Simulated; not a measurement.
A set of 12 reactions (substitution), with CCSD(T)/CBS values in kJ/mol:

| reaction | ΔE |
| --- | --- |
| `CC(C)[O][Ge][Cl]` + `NB(O)F` → `CC(C)OB(N)F` + `[OH][Ge][Cl]` | -11.2 |
| `NBOCCF` + H–F → `FCCF` + `NBO` | 6.5 |
| `Oc1cccc2ccccc12` + HCl → `Clc1cccc2ccccc12` + H₂O | -13.6 |
| `CC(O)CCO` + `CN[SiH](O)O` → `CN(C)[SiH](O)O` + `OCCCO` | 57.0 |
| `C[O][GaH][SH]` + `C[O][Al]([OH])[F]` → `C[O][Al]([F])[O]C` + `[OH][GaH][SH]` | 7.9 |
| `C[SiH2]NCO` + H–F → `C[SiH2]NCF` + H₂O | -10.2 |
| `N#Cc1ccccc1` + `N=O` → `O=Nc1ccccc1` + `C#N` | 3.5 |
| `CC1BB1` + `[OH][Ga]([OH])[OH]` → `C[O][Ga]([OH])[OH]` + `B1BC1` | 33.2 |
| `CNC#CCF` + `C[SiH2]N` → `C[SiH2]NCF` + `C#CNC` | 9.9 |
| `O=C=CNCO` + `CBO` → `CBOCO` + `NC=C=O` | -0.1 |
| `CC(Cl)Br` + HCl → `ClC(Cl)Br` + CH₄ | 52.6 |
| `C=C[Si](N)(Cl)OC` + `CN[SiH2]Cl` → `C=CN(C)[SiH2]Cl` + `CO[SiH](N)Cl` | 36.0 |

Program: an electronic-structure code. Geometries: PBE0-D4/def2-TZVP. ΔE: electronic, gas phase. CCSD(T)/CBS adds triple-zeta CCSD(T) − MP2 to the extrapolated MP2 energy (def2 sets, frozen cores). This one scheme is used for every species. DFT in def2-TZVPP. B3LYP here is the variant with VWN-RPA as its local correlation; programs differ in this. For Br, Ga, Ge outer-core shells are correlated without core-valence functions, which leaves a few kJ/mol of doubt a bond. Scalar relativity is left out up to krypton. One conformer a species, not always the lowest. Close contacts that the SMILES don't draw, and that count in the energies: H···B 1.47 Å in `CC1BB1`; H···B 1.43 Å in `B1BC1`.

Give the mean, mean absolute and largest difference (level minus CCSD(T)/CBS, kJ/mol) for: PBE-D4, r2SCAN-D4, ωB97X-V, ωB97M-V, B2PLYP, PBE, B3LYP, HF/def2-TZVPP, SCS-MP2/def2-TZVPP, CCSD(T)/def2-TZVPP, MP2/def2-QZVPP, SCS-MP2/def2-QZVPP, MP2/CBS(def2), CCSD/CBS(def2). (An estimate is asked.)

The program gave:
```csv
level,mean,mean absolute,largest
PBE-D4,-1.9,5.6,-11.6
r2SCAN-D4,-2.3,5.4,12.4
ωB97X-V,-2.2,4.0,10.8
ωB97M-V,-1.5,3.1,9.1
B2PLYP,-2.7,4.8,-9.3
PBE,-2.6,6.8,12.7
B3LYP,-4.3,8.0,-15.6
HF/def2-TZVPP,-3.4,9.6,-21.5
SCS-MP2/def2-TZVPP,-0.8,1.7,5.3
CCSD(T)/def2-TZVPP,0.1,1.9,6.0
MP2/def2-QZVPP,0.7,3.0,-8.4
SCS-MP2/def2-QZVPP,-0.8,1.7,-4.1
MP2/CBS(def2),0.7,3.5,-10.9
CCSD/CBS(def2),0.1,1.6,3.2
```

The largest T1 diagnostic in the set is 0.015, for `NC=C=O` (customary mark 0.02).

CCSD(T)/CBS is a level of theory with its own doubt, and the functionals carry their triple-zeta basis error, so these figures describe this set and don't rank the functionals.

Wall-clock times of runs on species here (2 to 19 atoms): PBE-D4/def2-TZVPP single point (44 runs), 0.2 to 21 s each on 2 to 4 threads, plus one NVIDIA H100 GPU for 9 of the runs; CCSD(T)/def2-QZVPP single point (10 runs), 0.75 to 19 s each on 2 threads, plus one NVIDIA H100 GPU for 4 of the runs; MP2/def2-QZVPP single point (34 runs), 4.6 to 41 s each on 2 to 4 threads, plus one NVIDIA H100 GPU for 11 of the runs; PBE0-D4/def2-TZVP vibrational analysis (31 runs), 0.8 s to 4 min each on 2 to 4 threads, plus one NVIDIA H100 GPU for 4 of the runs. They ran on various AMD EPYC, Arm Neoverse and Intel Xeon processors (where recorded). Some hosts and some GPUs were shared, so the times are rough. The program was a development build.
